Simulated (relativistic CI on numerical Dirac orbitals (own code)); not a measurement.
## Energy levels of Pa⁷⁺

Computed by Dirac-Coulomb-Breit CI, separate exchange-only KLI orbitals for each configuration, model QED, unscaled Slater integrals (own radial code, finite nucleus).

Configurations in the expansion (outside the closed core [Xe] 4f14 5d10): 6s2 6p4, 6s 6p5, 6s2 6p3 5f, 6s2 6p3 6d, 6p6, 6s2 6p3 6f, 6s 6p4 6d, 6s2 6p2 5f 6d, 6s2 6p3 7s, 6s2 6p2 5f 7s, 6s 6p4 5f, 6s 6p3 5f2, 6s2 6p3 6g, 6s2 6p2 6d2, 6s2 6p 5f 6d2, 6s2 6p 6d3, 6s2 6p 6d2 6f, 6s 6p2 6d3, 6s2 6p 6d2 7s. Double excitations out of closed p, d and f shells are left out; levels of such configurations are missing from the list, as are those of other unlisted configurations, and high levels can miss mixing partners. These lack a partner that the ground configuration has and come out too high: 6s 6p4 5f, 6s2 6p3 6g.

The lowest level is 6s2 6p4 3P_2, with 71 % of that term; Hund's rules for 6s2 6p4 give 3P with J = 2, in agreement.

```csv
No.,Configuration,Term,J,E (eV),%,Landé g,jj configuration (%)
1,6s2 6p4,3P,2,0.0000,71,1.362,6p3/2^2 (97)
2,6s2 6p4,1S,0,2.3373,55,,6p3/2^2 (96)
3,6s2 6p4,3P,1,10.0350,95,1.495,6p1/2 6p3/2^3 (95)
4,6s2 6p4,1D,2,10.8632,61,1.125,6p1/2 6p3/2^3 (86)
5,6p3(2D°) 5f,3G,3,13.3520,33,0.989,6p3/2 5f5/2 (97)
6,6p3(4S°) 5f,5F,4,13.9870,32,1.169,6p3/2 5f5/2 (60)
7,6p3(4S°) 5f,5F,2,14.4219,36,0.965,6p3/2 5f5/2 (84)
8,6p3(4S°) 5f,5F,1,14.6140,43,0.371,6p3/2 5f5/2 (92)
9,6p3(2P°) 5f,3G,5,14.9360,41,1.242,6p3/2 5f7/2 (95)
10,6p3(2P°) 5f,3D,3,14.9719,35,1.184,6p3/2 5f7/2 (95)
11,6p3(4S°) 5f,3F,4,16.0652,38,1.076,6p3/2 5f7/2 (61)
12,6p3(4S°) 5f,3F,2,16.8932,40,0.963,6p3/2 5f7/2 (92)
13,6s2 6p4,3P,0,22.1175,44,,6p3/2^4 (81)
14,6p3(2D°) 5f,3G,3,22.7330,45,0.997,6p1/2 6p3/2^2 5f5/2 (91)
15,6p3(2D°) 5f,3F,2,22.8592,53,0.834,6p1/2 6p3/2^2 5f5/2 (93)
16,6p3(4S°) 5f,5F,4,23.2648,45,1.163,6p1/2 6p3/2^2 5f7/2 (51)
17,6p3(4S°) 5f,5F,1,23.3484,40,0.531,6p1/2 6p3/2^2 5f5/2 (91)
18,6p3(2D°) 5f,3F,4,23.8207,73,1.149,6p1/2 6p3/2^2 5f7/2 (57)
19,6p3(4S°) 5f,5F,5,23.8322,45,1.204,6p1/2 6p3/2^2 5f7/2 (94)
20,6p3(2D°) 5f,3D,3,24.1655,44,1.163,6p1/2 6p3/2^2 5f5/2 (51)
21,6p3(2D°) 5f,1H,5,24.6848,40,1.061,6p1/2 6p3/2^2 5f5/2 (91)
22,6p3(2D°) 5f,3F,2,25.0694,32,1.069,6p1/2 6p3/2^2 5f5/2 (58)
23,6p3(2D°) 5f,3F,4,25.1523,47,1.121,6p1/2 6p3/2^2 5f5/2 (74)
24,6p3(2D°) 5f,3G,5,25.2432,73,1.148,6p1/2 6p3/2^2 5f7/2 (92)
25,6p3(2D°) 5f,3D,2,25.4527,54,1.025,6p1/2 6p3/2^2 5f7/2 (54)
26,6p3(2D°) 5f,3H,6,25.5362,99,1.166,6p1/2 6p3/2^2 5f7/2 (99)
27,6p3(2D°) 5f,3D,1,25.5596,74,0.636,6p1/2 6p3/2^2 5f5/2 (60)
28,6p3(2D°) 5f,3F,3,25.8914,95,1.082,6p1/2 6p3/2^2 5f7/2 (54)
29,6p3(2D°) 5f,1F,3,26.0933,34,1.008,6p1/2 6p3/2^2 5f5/2 (54)
30,6p3(2D°) 6d,3F°,2,26.1236,27,1.109,6p3/2 6d3/2 (92)
31,6p3(2D°) 5f,3P,1,26.3672,77,1.382,6p1/2 6p3/2^2 5f7/2 (58)
32,6p3(2D°) 5f,1D,2,26.4980,46,1.117,6p1/2 6p3/2^2 5f7/2 (85)
33,6p3(4S°) 6d,5D°,1,26.4994,32,1.209,6p3/2 6d3/2 (86)
34,6p3(4S°) 6d,5D°,3,26.7225,27,1.202,6p3/2 6d3/2 (80)
35,6p3(2P°) 6d,3P°,0,26.8279,47,,6p3/2 6d3/2 (93)
36,6p3(2D°) 5f,1G,4,26.8552,68,1.031,6p1/2 6p3/2^2 5f7/2 (65)
37,6p3(2D°) 5f,3P,0,26.8749,84,,6p1/2 6p3/2^2 5f5/2 (84)
38,6s 6p5,3P°,2,27.3119,28,1.312,6p3/2 6d5/2 (65)
39,6p3(2P°) 5f,3D,3,27.5404,41,1.169,6p1/2 6p3/2^2 5f7/2 (95)
40,6p3(2D°) 5f,1F,3,27.7103,54,0.919,6p1/2 6p3/2^2 5f5/2 (51)
41,6p3(2P°) 6d,3F°,4,27.7745,41,1.298,6p3/2 6d5/2 (95)
42,6p3(2P°) 5f,3F,4,28.0570,36,1.111,6p1/2 6p3/2^2 5f7/2 (97)
43,6p3(2P°) 5f,3F,2,28.2240,52,0.853,6p1/2 6p3/2^2 5f5/2 (83)
44,6p3(2D°) 6d,3P°,1,30.5529,28,1.170,6p3/2 6d5/2 (68)
45,6s2 6p3 6d,3D°,3,30.6709,24,1.120,6p3/2 6d5/2 (70)
46,6s 6p5,3P°,2,31.2496,46,1.411,6s 6p3/2^3 (46)
47,6p3(4S°) 6d,3D°,1,33.2534,32,1.050,6s 6p3/2^3 (36)
48,6p3(2P°) 5f,3D,1,35.1629,62,0.578,6p3/2^3 5f5/2 (97)
49,6p3(2D°) 6d,3F°,2,35.4702,41,1.025,6p1/2 6p3/2^2 6d3/2 (88)
50,6p3(4S°) 6d,5D°,0,35.5050,37,,6p1/2 6p3/2^2 6d3/2 (84)
51,6p3(2D°) 6d,3D°,1,35.6515,52,0.902,6p1/2 6p3/2^2 6d3/2 (78)
52,6p3(2D°) 6d,3F°,3,36.0052,46,1.137,6p1/2 6p3/2^2 6d3/2 (73)
53,6p3(2P°) 5f,3D,2,36.0265,43,1.112,6p3/2^3 5f5/2 (57)
54,6p3(2P°) 5f,3G,5,36.0307,56,1.177,6p3/2^3 5f7/2 (97)
55,6p3(2P°) 5f,1G,4,36.3478,33,1.022,6p3/2^3 5f5/2 (97)
56,6p3(2P°) 7s,3P°,2,36.5839,39,1.562,6p3/2 7s (92)
57,6p3(2D°) 6d,3G°,4,36.8365,58,1.194,6p1/2 6p3/2^2 6d5/2 (56)
58,6p3(2P°) 5f,3D,3,36.8899,48,1.200,6p3/2^3 5f7/2 (91)
59,6p3(2D°) 6d,3D°,3,36.9374,67,1.295,6p1/2 6p3/2^2 6d5/2 (84)
60,6p3(2D°) 6d,3F°,4,37.1949,37,1.185,6p1/2 6p3/2^2 6d5/2 (47)
61,6p3(4S°) 7s,3S°,1,37.3218,26,1.244,6p3/2 7s (81)
62,6p3(2D°) 6d,1S°,0,37.3556,31,,6p1/2 6p3/2^2 6d5/2 (59)
63,6p3(2D°) 5f,3G,3,37.3556,34,0.951,6p3/2^3 5f5/2 (91)
64,6p3(2D°) 6d,3D°,1,37.5936,28,1.013,6p1/2 6p3/2^2 6d5/2 (70)
65,6p3(2P°) 5f,3F,4,37.7291,48,1.154,6p3/2^3 5f7/2 (96)
66,6p3(2D°) 6d,3F°,4,38.1557,45,1.135,6p1/2 6p3/2^2 6d5/2 (75)
67,6p3(2D°) 6d,3G°,5,38.3895,93,1.199,6p1/2 6p3/2^2 6d5/2 (93)
68,6p3(2P°) 5f,1D,2,38.4155,46,0.903,6p3/2^3 5f7/2 (57)
69,6p3(2P°) 6d,3F°,2,38.4881,42,0.899,6p1/2 6p3/2^2 6d3/2 (65)
70,6p2(1S) 5f<2F°> 6d,3F°,2,38.9299,29,0.798,6p1/2^2 5f5/2 6d3/2 (69)
```

Energies count from the lowest computed level; ° marks odd parity. Percentages are summed over parent terms; the parents shown are those of the largest component, closed shells are left out there, and <> holds an intermediate term. Filled j subshells are mostly left out of the jj labels.

The mean weight of the leading LS term, summed over parents, in these 70 levels is 48 %, and that of the leading jj configuration (from the same eigenvectors) 78 %, so jj coupling describes them better and the LS labels are nominal.

At this charge configurations can still be misplaced by up to about 7 % of their energy. Levels and lines within the n = 5 or 6 shells can be off by up to 10 % or somewhat more, and those that change n by about 2 %, since core polarisation is missing. Levels that differ in their count of f electrons can be misplaced by several ten thousand cm⁻¹, since the correlation energy of f electrons is missing or only estimated; rates across such gaps can be off by orders of magnitude.

LS names give the leading component of a level, which can be under half, so a name can repeat, a term be missing and a line seem to break the LS rules.

Run time: the calculation behind this took 5.5 s (wall time) on one thread of AMD EPYC 7R43 (Zen 3). The host was shared, so the time is rough.
